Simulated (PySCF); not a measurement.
Isomers of C5H8N2O.

All values: PBE0/pcSseg-1 (PySCF) at GFN2-xTB geometries, gas phase, one conformer each.

**Question.** Rank by HOMO energy, highest first.
A. `[CH3:1][NH:2][C:3](=[O:4])[C@H:5]([CH3:6])[C:7]#[N:8]` with C1–N2–C3–O4 -2°, N2–C3–C5–C6 84°
B. `[CH3:1][O:2][CH2:3][c:4]1[cH:5][nH:6][cH:7][n:8]1` with C1–O2–C3–C4 68°, O2–C3–C4–C5 66°
C. `[CH2:1]=[CH:2]/[N:3]=[CH:4]/[CH2:5][C:6]([NH2:7])=[O:8]` with C1–C2–N3–C4 -179°, N3–C4–C5–C6 -57°, C4–C5–C6–N7 53°, C5–C6–N7–H -16° and -174°
D. `[CH3:1][O:2][c:3]1[cH:4][n:5][cH:6][n:7]1[CH3:8]` with C1–O2–C3–C4 -1°

**Answer.** D (-5.93 eV), B (-6.64 eV), C (-7.04 eV), A (-7.83 eV).

**Question.** Rank by the highest Hirshfeld charge on any atom, lowest value first.
A. `[CH2:1]=[CH:2]/[N:3]=[CH:4]/[CH2:5][C:6]([NH2:7])=[O:8]` with C1–C2–N3–C4 -179°, N3–C4–C5–C6 -57°, C4–C5–C6–N7 53°, C5–C6–N7–H -16° and -174°
B. `[CH3:1][O:2][CH2:3][c:4]1[cH:5][nH:6][cH:7][n:8]1` with C1–O2–C3–C4 68°, O2–C3–C4–C5 66°
C. `[CH3:1][O:2][c:3]1[cH:4][n:5][cH:6][n:7]1[CH3:8]` with C1–O2–C3–C4 -1°

**Answer.** C (+0.085 e), B (+0.161 e), A (+0.174 e).

**Question.** Rank by the highest IAO charge on any atom, lowest value first.
A. `[CH3:1][O:2][CH2:3][c:4]1[cH:5][nH:6][cH:7][n:8]1` with C1–O2–C3–C4 68°, O2–C3–C4–C5 66°
B. `[CH3:1][NH:2][C:3](=[O:4])[C@H:5]([CH3:6])[C:7]#[N:8]` with C1–N2–C3–O4 -2°, N2–C3–C5–C6 84°
C. `[CH2:1]=[CH:2]/[N:3]=[CH:4]/[CH2:5][C:6]([NH2:7])=[O:8]` with C1–C2–N3–C4 -179°, N3–C4–C5–C6 -57°, C4–C5–C6–N7 53°, C5–C6–N7–H -16° and -174°
D. `[CH3:1][O:2][c:3]1[cH:4][n:5][cH:6][n:7]1[CH3:8]` with C1–O2–C3–C4 -1°

**Answer.** D (+0.211 e), A (+0.294 e), B (+0.435 e), C (+0.451 e).

All values together:

```
            SMILES  μ (D)  HOMO (eV)  LUMO (eV)  lowest IAO charge (e)  highest IAO charge (e)  lowest Hirshfeld charge (e)  highest Hirshfeld charge (e)
     COCc1c[nH]cn1   3.77      -6.64       0.56             -0.397 (O)              +0.294 (H)                   -0.206 (N)                    +0.161 (H)
   C=C/N=C/CC(N)=O   3.77      -7.04      -1.57             -0.518 (N)              +0.451 (C)                   -0.304 (O)                    +0.174 (C)
        COc1cncn1C   3.57      -5.93       1.06             -0.337 (O)              +0.211 (C)                   -0.220 (N)                    +0.085 (C)
CNC(=O)[C@H](C)C#N   2.59      -7.83       0.11             -0.495 (O)              +0.435 (C)                   -0.281 (O)                    +0.180 (C)
```

Conformers: `[CH3:1][O:2][CH2:3][c:4]1[cH:5][nH:6][cH:7][n:8]1` with C1–O2–C3–C4 68°, O2–C3–C4–C5 66°; `[CH2:1]=[CH:2]/[N:3]=[CH:4]/[CH2:5][C:6]([NH2:7])=[O:8]` with C1–C2–N3–C4 -179°, N3–C4–C5–C6 -57°, C4–C5–C6–N7 53°, C5–C6–N7–H -16° and -174°; `[CH3:1][O:2][c:3]1[cH:4][n:5][cH:6][n:7]1[CH3:8]` with C1–O2–C3–C4 -1°; `[CH3:1][NH:2][C:3](=[O:4])[C@H:5]([CH3:6])[C:7]#[N:8]` with C1–N2–C3–O4 -2°, N2–C3–C5–C6 84°.

Time and hardware: 4 timed runs behind this (PBE0/pcSseg-1 NMR shielding; inputs of 16 atoms) needed 22 to 35 s of wall time each, on one thread of various AMD EPYC, Arm Neoverse and Intel Xeon processors. The hosts were shared with other jobs.
